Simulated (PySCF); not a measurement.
Intended: HO$_{2}$, charge -1, singlet, at a GFN2-xTB geometry, BHANDHLYP/aug-cc-pVDZ run with PySCF.

Here is a job for PySCF.
```python
from pyscf import gto, scf, dft

mol = gto.Mole()
mol.atom = '''
    O     0.05490534    0.78093785   -0.03251581
    O     0.03987144   -0.67586595   -0.02806914
    H    -0.75821429   -0.84057518    0.48467963
'''
mol.basis = 'aug-cc-pvdz'
mol.charge = -1
mol.verbose = 4
mol.build()

mf = dft.RKS(mol)
mf.xc = '50*HF + 0.5*B88, LYP'
mf.kernel()
```

What the program printed (banner, timings and long lists left out):

```
cycle= 29 E= -1219.00807454929  delta_E= 0.00327  |g|= 0.406  |ddm|= 0.0732
  HOMO = -59.3784047389927  LUMO = -36.644943183168  gap/eV = 618.60900
cycle= 30 E= -1219.01068603918  delta_E= -0.00261  |g|= 0.52  |ddm|= 0.0913
  HOMO = -59.3638217877679  LUMO = -36.6008080685213  gap/eV = 619.41315
cycle= 31 E= -1219.01188238771  delta_E= -0.0012  |g|= 0.66  |ddm|= 0.0477
  HOMO = -59.3309964141954  LUMO = -36.5949722765443  gap/eV = 618.67873
cycle= 32 E= -1219.01503974762  delta_E= -0.00316  |g|= 0.68  |ddm|= 0.175
  HOMO = -59.4868836653059  LUMO = -36.8003642046177  gap/eV = 617.33164
cycle= 33 E= -1219.00390395058  delta_E= 0.0111  |g|= 0.0955  |ddm|= 0.358
  HOMO = -59.4806486475663  LUMO = -36.7876064267371  gap/eV = 617.50913
cycle= 34 E= -1219.00374683433  delta_E= 0.000157  |g|= 0.105  |ddm|= 0.0101
  HOMO = -59.456711775956  LUMO = -36.7986053633226  gap/eV = 616.55848
cycle= 35 E= -1219.00801182302  delta_E= -0.00426  |g|= 0.0953  |ddm|= 0.221
  HOMO = -59.3178112481732  LUMO = -36.6934841706716  gap/eV = 615.63930
cycle= 36 E= -1219.01794128532  delta_E= -0.00993  |g|= 0.467  |ddm|= 0.529
  HOMO = -59.3688279299095  LUMO = -36.7533270373761  gap/eV = 615.39912
cycle= 37 E= -1219.0146143376  delta_E= 0.00333  |g|= 0.261  |ddm|= 0.142
  HOMO = -59.3839243364379  LUMO = -36.781170181104  gap/eV = 615.05227
cycle= 38 E= -1219.01426688752  delta_E= 0.000347  |g|= 0.176  |ddm|= 0.0141
  HOMO = -59.1815888787444  LUMO = -36.6585012309181  gap/eV = 612.88443
cycle= 39 E= -1219.02521919114  delta_E= -0.011  |g|= 0.666  |ddm|= 0.687
  HOMO = -59.2447140342799  LUMO = -36.7172848667032  gap/eV = 613.00257
cycle= 40 E= -1219.02190473776  delta_E= 0.00331  |g|= 0.466  |ddm|= 0.141
  HOMO = -59.2112872418552  LUMO = -36.679318776724  gap/eV = 613.12609
cycle= 41 E= -1219.02405495105  delta_E= -0.00215  |g|= 0.596  |ddm|= 0.0934
  HOMO = -59.2301771527204  LUMO = -36.7031820465409  gap/eV = 612.99076
cycle= 42 E= -1219.02279786401  delta_E= 0.00126  |g|= 0.514  |ddm|= 0.0396
  HOMO = -59.2266462693633  LUMO = -36.6970431302426  gap/eV = 613.06173
cycle= 43 E= -1219.02303009994  delta_E= -0.000232  |g|= 0.533  |ddm|= 0.00334
  HOMO = -59.2952279381515  LUMO = -36.821841978386  gap/eV = 611.53198
cycle= 44 E= -1219.01999753966  delta_E= 0.00303  |g|= 0.138  |ddm|= 0.0583
  HOMO = -59.2988823248669  LUMO = -36.834932066518  gap/eV = 611.27522
cycle= 45 E= -1219.01995655005  delta_E= 4.1e-05  |g|= 0.101  |ddm|= 0.0139
  HOMO = -59.2936399611477  LUMO = -36.8211663613737  gap/eV = 611.50715
cycle= 46 E= -1219.02012103464  delta_E= -0.000164  |g|= 0.14  |ddm|= 0.0194
  HOMO = -59.3318722001864  LUMO = -36.8542503990008  gap/eV = 611.64724
cycle= 47 E= -1219.0191125398  delta_E= 0.00101  |g|= 0.0444  |ddm|= 0.11
  HOMO = -59.3256732921807  LUMO = -36.8544425954113  gap/eV = 611.47333
cycle= 48 E= -1219.01937126652  delta_E= -0.000259  |g|= 0.0454  |ddm|= 0.0326
  HOMO = -59.314059664121  LUMO = -36.8623537036869  gap/eV = 610.94204
cycle= 49 E= -1219.01982293401  delta_E= -0.000452  |g|= 0.0402  |ddm|= 0.0618
  HOMO = -59.182387419552  LUMO = -36.7963387745048  gap/eV = 609.15541
cycle= 50 E= -1219.02290735329  delta_E= -0.00308  |g|= 0.303  |ddm|= 0.406
SCF not converged.
SCF energy = -1219.02290735329
```

### Question
Diagnose this run.

### Answer
Exact exchange was typed in per cent. The run doesn't converge: `SCF not converged.`. Mend: '0.5*HF + 0.5*B88, LYP'.
```diff
 mf = dft.RKS(mol)
-mf.xc = '50*HF + 0.5*B88, LYP'
+mf.xc = 'bhandhlyp'
 mf.kernel()
```
The mended run converges to -150.88182 Eh.
